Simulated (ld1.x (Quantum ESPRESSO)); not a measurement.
**Building the PAW potential for As (Z = 33) (PBE, scalar-relativistic).**

- Element: arsenic
- Generator: ld1.x (Quantum ESPRESSO) 7.5
- Type: PAW
- Functional: PBE
- Relativity: scalar-relativistic
- Frozen core: [Ar]
- Valence charge: 15
- Reference configuration: 3d10 4s2 4p2 (charge +1)
- Partial waves: 4s (bound): rcut 1.15, rcutus 1.40 bohr; 4s channel at 1.75 Ry: rcut 1.15, rcutus 1.40 bohr; 4p (bound): rcut 1.20, rcutus 1.55 bohr; 4p channel at 0.35 Ry: rcut 1.20, rcutus 1.55 bohr; 3d (bound): rcut 0.85, rcutus 1.15 bohr; 3d channel at -1.25 Ry: rcut 0.85, rcutus 1.15 bohr
- Local potential: all-electron potential smoothed inside 1.30 bohr (lloc = -2)
- Core correction: a·sin(br)/r model core, default radius (ld1.x builds one for every PAW set, though the input has nlcc=.false.)
- Augmentation charge: PSQ, inside the norm-conserving radii

All-electron outer shells of the reference configuration (PBE, scalar-relativistic, ld1.x):

```
shell  level (eV)  outermost node (bohr)  outermost maximum (bohr)
   3p     -143.45                   0.22                      0.52
   3d      -50.40                      –                      0.47
   4s      -23.36                   0.73                      1.59
   4p      -13.34                   0.78                      1.90
```

Does the generator finish with these settings?

Yes, a potential is produced and its reference levels are reproduced.

Estimate the cutoffs (Ry, on a coarse ladder) from which the occupation-weighted sum of valence levels, in a spherical-Bessel basis at the reference potential, stays within 10 and 1 mRy of its value at 400 Ry.

120 Ry and 200 Ry.

Does the potential have ghost states?

No extra level below or beside the all-electron valence levels (s, p, d, f tested).

Is the overlap operator S = 1 + Σ q|β⟩⟨β| positive definite (Bessel basis up to 400 Ry)?

Yes: its lowest eigenvalue is 0.44 (d channel).

Which valence shell sets the plane-wave cutoff?

3d: its level needs 120 Ry to come within 1 mRy, against 25 Ry for 4s.

Its largest configuration-test error is +0.8 meV (3d10 4s2 4p1). Test run stopped at test 3 of 7 (negative rho).

The run behind this needed 3.3 s on one thread (processor not recorded).
